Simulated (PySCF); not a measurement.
Someone meant to run CCSD/STO-3G in PySCF on C₄F₅ (SMILES F[C](F)C#CC(F)(F)F), doublet (typed; the unrestricted solution is spin-contaminated), at a GFN2-xTB geometry.

The PySCF input:
```python
from pyscf import gto, scf, cc

mol = gto.M(
    atom='''
F 
C  1 1.318708
F  2 1.318745 1 112.159184
C  2 1.353869 1 123.934404 3 179.835841
C  4 1.221062 3 152.428731 2 179.221494
C  5 1.453265 1 161.566386 2 178.283863
F  6 1.338347 5 111.489099 1 8.113031
F  6 1.341868 7 107.192359 5 -122.996480
F  6 1.343224 7 107.024554 8 -113.935107
''',
    basis='sto-3g',
    charge=0,
    spin=1,
    verbose=4,
)

mf = scf.UHF(mol)
mf.kernel()

mycc = cc.CCSD(mf)
mycc.max_cycle = 3
mycc.kernel()
print('E(CCSD) = %.10f' % mycc.e_tot)
mf.analyze()
```

The end of what the program printed (population analysis of the UHF reference only, long lists left out):

```
spin_pop of  4 C 2pz       0.15905
spin_pop of  5 C 1s        0.00000
spin_pop of  5 C 2s       -0.02243
spin_pop of  5 C 2px      -0.02289
spin_pop of  5 C 2py      -0.01382
spin_pop of  5 C 2pz      -0.03539
spin_pop of  6 F 1s       -0.00000
spin_pop of  6 F 2s       -0.00033
spin_pop of  6 F 2px       0.00118
spin_pop of  6 F 2py       0.00058
spin_pop of  6 F 2pz       0.01673
spin_pop of  7 F 1s       -0.00000
spin_pop of  7 F 2s       -0.00035
spin_pop of  7 F 2px       0.01538
spin_pop of  7 F 2py       0.00946
spin_pop of  7 F 2pz      -0.00001
spin_pop of  8 F 1s       -0.00000
spin_pop of  8 F 2s       -0.00036
spin_pop of  8 F 2px       0.01129
spin_pop of  8 F 2py       0.01447
spin_pop of  8 F 2pz       0.00169
 ** Mulliken Spin Density (per atom)  **
spin density of  0 F =      0.01848
spin density of  1 C =      0.81266
spin density of  2 F =      0.01848
spin density of  3 C =     -0.96892
spin density of  4 C =      1.14409
spin density of  5 C =     -0.09452
spin density of  6 F =      0.01816
spin density of  7 F =      0.02448
spin density of  8 F =      0.02710
 ** Mulliken pop alpha/beta on meta-lowdin orthogonal AOs **
 ** Mulliken pop       alpha | beta **
In total            35.00000 | 34.00000
 ** Mulliken atomic charges   ( Nelec_alpha | Nelec_beta ) **
charge of  0F =     -0.06572  (     4.54210      4.52362 )
charge of  1C =      0.19081  (     3.31092      2.49826 )
charge of  2F =     -0.06577  (     4.54213      4.52364 )
charge of  3C =     -0.04911  (     2.54009      3.50902 )
charge of  4C =     -0.05424  (     3.59916      2.45508 )
charge of  5C =      0.37824  (     2.76362      2.85814 )
charge of  6F =     -0.10997  (     4.56407      4.54590 )
charge of  7F =     -0.11184  (     4.56816      4.54368 )
charge of  8F =     -0.11241  (     4.56975      4.54266 )
Dipole moment(X, Y, Z, Debye): -0.26597,  0.01021,  0.37200
```

Diagnose this run.

mycc.max_cycle is too small. The SCF converges, but CCSD stops unconverged after 3 cycles. PySCF reports this earlier in the log, as `UCCSD not converged`; the UHF analysis at the end shows no sign of it. Mend: leave the default.
```diff
 mycc = cc.CCSD(mf)
-mycc.max_cycle = 3
 mycc.kernel()
```
The mended run converges to -640.04277 Eh.
